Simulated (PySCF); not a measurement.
## Ionisation energy of Bh⁶⁴⁺ by level of theory

Bh⁶⁴⁺ [Kr] 4d7 [4d3/2^4 4d5/2^3, M_J = 9/2] → Bh⁶⁵⁺ [Kr] 4d6 [4d3/2^4 4d5/2^2, M_J = 4], as a difference of total energies. Calculation: PySCF 2.14, in an even-tempered Gaussian basis (15 s from 12 bohr⁻², ratio 2.8; 14 p from 16 bohr⁻², ratio 2.8; 9 d from 16 bohr⁻², ratio 2.8; 3 f from 62 bohr⁻², ratio 3); the two-component X2C-1e Hamiltonian. Correlated levels: [Ar] 3d10 frozen; the 86 highest virtual spinors dropped. "Screened" scales the spin-orbit matrix elements by Boettger's factors to mimic the two-electron term; Breit and QED terms are absent.

```csv
method,ionisation energy (eV)
GHF (spin-free),4530.9
GMP2 (spin-free),4531.2
GHF (screened spin-orbit),4483.6
GMP2 (screened spin-orbit),4483.4
```

Breit and QED terms and the two-electron picture change are absent.

The spin-free rows relax to the high-spin LS determinant and lack the spin-orbit shift.

The labels give the starting determinants; with spin-orbit coupling the two ends relaxed to ⟨J²⟩ = 24.75, ⟨L²⟩ = 17.10, ⟨S²⟩ = 2.78 and ⟨J²⟩ = 20.00, ⟨L²⟩ = 14.37, ⟨S²⟩ = 3.01.

For comparison: 4486 ± 24 eV (theoretical estimate listed by NIST; NIST Atomic Spectra Database, ionization energies).
